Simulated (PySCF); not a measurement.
# Atomic charges by several schemes

Compound: C5H13NSSi.
Z-matrix (Å and degrees, GFN2-xTB geometry), rows numbered from 1:
```
C 
C   1  1.5213
C   2  1.4986  1  113.43
N   3  1.2586  2  119.69  1     3.77
C   3  1.5163  2  115.44  1  -177.28
C   5  1.5253  3  111.53  2  -116.14
S   6  1.8321  5  112.43  3    66.50
Si  7  2.1478  6  103.24  5   -94.22
H   1  1.0874  2  110.36  3   179.59
H   1  1.0861  2  109.97  3    59.09
H   1  1.0860  2  110.36  3   -59.73
H   2  1.0951  1  110.56  3   120.97
H   2  1.0943  1  110.10  3  -121.17
H   4  1.0186  3  115.25  2  -179.53
H   5  1.0906  3  110.53  2     5.33
H   5  1.0951  3  108.94  2   124.53
H   6  1.0896  5  110.25  3  -176.38
H   6  1.0900  5  111.53  3   -55.11
H   8  1.4540  7  110.47  6    84.24
H   8  1.4528  7  102.52  6  -155.54
H   8  1.4575  7  105.79  6   -37.00
```

Density: PBE0/pcSseg-1 (PySCF); schemes: Mulliken, IAO, Hirshfeld and ESP-fitted. The structure is a single GFN2-xTB conformer in the gas phase; no vibrational or solvent corrections.

Question: At which atom do the 4 schemes differ most?

Answer: At N4: from -0.769 (ESP-fitted) to -0.219 e (Hirshfeld), 0.550 e apart.

Question: For which atoms does the sign change between the 4 schemes (beyond +0.03 e in one, beyond −0.03 e in another)?

Answer: C2 and C3. Atomic charges aren't observables, and each scheme defines them in its own way.

Question: Do the Mulliken, IAO, Hirshfeld and ESP-fitted schemes agree on where the charge is lowest?

Answer: The schemes don't all agree: Mulliken C6 (-0.341); IAO N4 (-0.464); Hirshfeld N4 (-0.219); ESP-fitted N4 (-0.769).

Question: Tabulate the Mulliken, IAO, Hirshfeld and ESP-fitted charges.

Answer: In e:

| atom | environment | Mulliken | IAO | Hirshfeld | ESP-fitted |
| --- | --- | --- | --- | --- | --- |
| C1 | methyl carbon | -0.235 | -0.414 | -0.123 | -0.248 |
| C2 | chain CH2 carbon | -0.229 | -0.272 | -0.072 | +0.113 |
| C3 | imine carbon | -0.102 | +0.196 | +0.104 | +0.406 |
| N4 | imine nitrogen | -0.330 | -0.464 | -0.219 | -0.769 |
| C5 | chain CH2 carbon | -0.116 | -0.301 | -0.079 | -0.151 |
| C6 | sp3 carbon bound to sulfur | -0.341 | -0.315 | -0.064 | -0.094 |
| S7 | sulfur bonded to C and Si | -0.286 | -0.205 | -0.095 | -0.324 |
| Si8 | SiH3 silicon | +0.475 | +0.552 | +0.292 | +0.315 |
| H9 | methyl hydrogen | +0.107 | +0.137 | +0.038 | +0.065 |
| H10 | methyl hydrogen | +0.115 | +0.148 | +0.036 | +0.078 |
| H11 | methyl hydrogen | +0.130 | +0.148 | +0.034 | +0.046 |
| H12 | methylene hydrogen | +0.147 | +0.151 | +0.036 | -0.006 |
| H13 | methylene hydrogen | +0.136 | +0.143 | +0.045 | -0.014 |
| H14 | N–H hydrogen | +0.152 | +0.235 | +0.101 | +0.375 |
| H15 | methylene hydrogen | +0.129 | +0.147 | +0.043 | +0.073 |
| H16 | methylene hydrogen | +0.145 | +0.152 | +0.048 | +0.055 |
| H17 | methylene hydrogen | +0.166 | +0.164 | +0.048 | +0.134 |
| H18 | methylene hydrogen | +0.149 | +0.141 | +0.038 | +0.059 |
| H19 | Si–H hydrogen | -0.069 | -0.118 | -0.070 | -0.011 |
| H20 | Si–H hydrogen | -0.067 | -0.106 | -0.070 | -0.045 |
| H21 | Si–H hydrogen | -0.075 | -0.118 | -0.070 | -0.055 |

Mean size of the charges over all atoms: IAO 0.220 e, Mulliken 0.176 e, ESP-fitted 0.164 e, Hirshfeld 0.082 e. Each set sums to the total charge, 0, to within 0.001 e. The ESP scheme is a least-squares fit of atom-centred charges to the potential on four shells outside the van der Waals surface, with the total charge fixed.

Question: How closely do the schemes follow one another over all atoms?

Answer: Correlation coefficient and root-mean-square difference: IAO with Hirshfeld 0.95, 0.156 e; Mulliken with IAO 0.93, 0.098 e; Mulliken with Hirshfeld 0.87, 0.125 e; Hirshfeld with ESP-fitted 0.83, 0.169 e; IAO with ESP-fitted 0.77, 0.167 e; Mulliken with ESP-fitted 0.64, 0.194 e.

Question: How many electrons does the ESP-fitted scheme count on S7?

Answer: Z − q = 16 − (-0.324) = 16.324.

The run behind these numbers computed NMR shieldings as well. Hardware: one thread of an Intel Xeon Platinum 8488C, shared host. Cost: 41 s, 0.97 GiB resident at most.
